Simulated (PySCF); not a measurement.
Compound: C5H6ClN3.
Geometry (GFN2-xTB, Å), atoms numbered from 1 in this order:
```
atom  x, y, z in Å
C1    -1.861    0.619   -0.066
C2    -0.387    0.815   -0.009
N3     0.057    2.069    0.012
N4     1.313    2.331    0.058
N5     2.208    1.405    0.089
C6     1.847    0.132    0.071
Cl7    3.132   -1.009    0.112
C8     0.510   -0.265    0.018
C9     0.058   -1.681   -0.010
H10   -2.352    1.587   -0.045
H11   -2.196    0.020    0.779
H12   -2.136    0.095   -0.980
H13   -0.539   -1.864   -0.902
H14   -0.568   -1.891    0.857
H15    0.910   -2.354   -0.005
```

Definitions: NICS(0) = −σiso at the ring centroid; NICS(1) = −σiso and NICS(1)zz = −σzz at ±1 Å along the ring normal z. Level: GIAO PBE0/pcSseg-1 (PySCF, non-relativistic, gas phase) on the GFN2-xTB geometry, one conformer.

Ring bond lengths (Å), with Mayer bond orders in brackets: C2–N3 1.330 (1.39), N3–N4 1.284 (1.39), N4–N5 1.288 (1.38), N5–C6 1.323 (1.39), C6–C8 1.396 (1.24), C8–C2 1.404 (1.24).

Task: Give the NICS values of each ring in ppm.

Result: 
```csv
ring,type,NICS(0),"NICS(1), two faces","NICS(1)zz, two faces",rms pucker (Å),"centre to ring atoms, mean (Å)"
C2–N3–N4–N5–C6–C8,6-membered ring with 3 N; formal bonds all aromatic,-4.5,-11.0 / -11.0,-25.0 / -25.1,0.00,1.34
```

Task: What can be read from them?

Result: 
- C2–N3–N4–N5–C6–C8: mean NICS(1)zz -25.1 ppm, shielded, aromatic by this magnetic criterion (flat ring, no four-coordinate atom). NICS(0) lies 7 ppm above the mean NICS(1).

Task: And the bond-length index? HOMA = 1 − mean of α(R − Ropt)² over the ring bonds, with Krygowski's 1993 parameters (CC: Ropt 1.388 Å, α 257.7 Å⁻²; CN: Ropt 1.334 Å, α 93.52 Å⁻²; NN: Ropt 1.309 Å, α 130.33 Å⁻²).

Result: 
- C2–N3–N4–N5–C6–C8: HOMA 0.96; the largest term is that of N3–N4, α(R − Ropt)² = 0.08. The geometric and the magnetic index point the same way.

Task: What field does 11.7 T along the ring normal induce along that normal at the first NICS(1) probe listed for ring C2–N3–N4–N5–C6–C8, 1 Å off the ring?

Result: NICSzz × B0 = -25.0 ppm × 11.7 T = -292 μT, against the applied field.

Task: What are the shieldings of the ring atoms and their hydrogens in the same run (means over atoms taken as equivalent)?

Result: 
| atoms | environment | σ isotropic (ppm) | principal values of the symmetric part, first atom (ppm) |
| --- | --- | --- | --- |
| C2 | substituted aromatic carbon | 24.4 | -91.3, 15.3, 149.2 |
| N3 | pyridine-type nitrogen | -157.2 | -469.7, -221.3, 219.3 |
| N4 | pyridine-type nitrogen | -256.4 | -718.7, -226.4, 175.9 |
| N5 | pyridine-type nitrogen | -156.2 | -468.5, -212.8, 212.7 |
| C6 | aromatic C–Cl carbon | 17.7 | -83.3, 46.0, 90.3 |
| C8 | substituted aromatic carbon | 53.9 | -40.7, 34.1, 168.3 |

Rough CPU time on one thread of a shared machine: about 1.7 min (grids of density and orbitals included). This is the whole shielding run at PBE0/pcSseg-1, SCF included.

Time and hardware: the PBE0/pcSseg-1 NMR shielding run behind this (15 atoms in its input) took 1.8 min (wall time) on one thread (processor not recorded).
